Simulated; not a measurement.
CHF₂NSi, SMILES `N#C[SiH](F)F`. Charge 0, multiplicity 1.

```xyz
6

N    -0.1869   -2.3310   -0.6672
C    -0.1008   -1.2236   -0.3659
Si    0.0491    0.5213    0.1927
F    -1.2918    1.2542   -0.1834
F     1.2350    1.1738   -0.6104
H     0.2954    0.6053    1.6341
```

Task: What are the harmonic wavenumbers in cm⁻¹ at PBE0-D4/def2-TZVP (finite differences of forces, unscaled)? (Best estimate.)

Result: the program gave: 140, 186, 301, 375, 424, 622, 831, 832, 914, 1001, 2340, 2348.

Task: Is this a minimum?

Result: Yes, all 12 modes are real.

Task: Give the ideal-gas thermochemistry at 298.15 K and 1 bar (rigid rotor, harmonic oscillator; point group Cs, symmetry number 1).

Result: Zero-point energy 61.7 kJ/mol; H(298) − E = 78.6 kJ/mol; entropy 315.0 J/(mol·K), of which translation 165.4, rotation 110.1, vibration 39.5; G(298) − E = -15.3 kJ/mol.

Task: And at 400, 500, 600, 800 and 1000 K?

Result: 
| T (K) | H − E (kJ/mol) | S (J/mol/K) | G − E (kJ/mol) |
| --- | --- | --- | --- |
| 400 | 87.4 | 340.4 | -48.7 |
| 500 | 97.0 | 361.8 | -83.9 |
| 600 | 107.2 | 380.4 | -121.0 |
| 800 | 129.0 | 411.7 | -200.3 |
| 1000 | 152.1 | 437.5 | -285.3 |

Wall-clock times of runs on this molecule (6 atoms): PBE0-D4/def2-TZVP relaxation, 33 s; PBE0-D4/def2-TZVP vibrational analysis, 2 min. They ran on 2 threads (processor not recorded). The program was a development build.
